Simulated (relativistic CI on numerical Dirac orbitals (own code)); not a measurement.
Pu²⁺: sensitivity of the levels to the model

Base calculation: Dirac-Coulomb-Breit CI, orbitals from a KLI potential per configuration, a model potential for QED, valence Slater integrals scaled by 0.85, P86 correlation energy added to each configuration.

CI space (outside the closed core [Rn]): 5f6, 5f5 7s, 5f5 7p, 5f5 8s. The list is cut by size and lacks configurations that can hold low levels.

Variants: (1) self-excluded LDA correlation estimate; (2) no correlation estimate; (3) QED terms removed. Shifts of the energy above 5f6 7F_0, in cm⁻¹, for the lowest level and the first level of each name with at least 55 % of one term (blank where a level changes its place among those of its configuration and J or its character, or is not in the variant):

```tsv
Level	Base	Δ(1)	Δ(2)	Δ(3)
5f6 7F_0	0.0	0.0	0.0	0.0
5f6 7F_1	1620.6	-0.5	+2.4	-16.7
5f6 7F_2	3440.5	-0.8	+4.2	-29.6
5f6 7F_3	5180.4	-1.0	+5.1	-38.5
5f6 7F_4	6781.6	-1.1	+5.5	-44.4
5f6 7F_5	8204.4	-1.0	+5.1	-47.5
5f6 7F_6	9337.1	-0.8	+4.1	-46.0
5f5 7s 7H°_2	11286.5	+384.6	-5660.9	-360.0
5f5 7s 7H°_3	12614.9	+385.2	-5661.3	-362.1
5f6 5D_1	13986.5	+2.2	-11.7	-32.9
5f5 7s 7H°_4	15050.9	+384.9	-5661.1	-379.2
5f5 7s 5H°_3	16003.0	+387.0	-5662.6	-366.3
5f5 7s 7H°_5	17518.8	+384.7	-5660.9	-391.8
5f6 5D_2	17625.1	+2.8	-15.1	-44.2
5f5 7s 7F°_1	18561.3	+384.6	-5660.8	-378.4
5f5 7s 7F°_2	18585.2	+384.6	-5660.8	-374.4
5f5 7s 7F°_0	18654.0	+384.6	-5660.8	-381.5
5f5 7s 7F°_3	19202.1	+384.9	-5661.1	-373.1
5f6 5G_2	19304.3	+3.3	-18.3	-23.7
5f5 7s 5H°_4	19354.0	+387.2	-5662.7	-381.5
5f6 5L_7	19571.8	-0.3	+1.4	-34.8
5f5 7s 7H°_6	19807.7	+384.6	-5660.9	-399.6
```

Correlation outside the listed configurations is missing or only estimated: errors of thousands of cm⁻¹ between configurations and terms are usual at this charge. Rates and lifetimes follow the computed energies and can be off by large factors. The fine structure of a lone outer electron comes out too small, for d and f at times inverted, and misplaced configurations move strength between like terms.

Ionisation energy from the two ground configurations alone: base 20.28 eV; self-excluded LDA correlation estimate 20.51 eV; no correlation estimate 18.93 eV; QED terms removed 20.26 eV. The NIST ASD value (semi-empirical) is 21.1 eV. The gap of more than 2 % comes from missing correlation, or from a tabulated value that is itself an estimate.

LS names give the leading component of a level, which can be under half, so a name can repeat, a term be missing and a line seem to break the LS rules.

Timing: 4 timed runs behind this needed 1.5 to 1.8 s of wall time each, on one thread (processor not recorded).
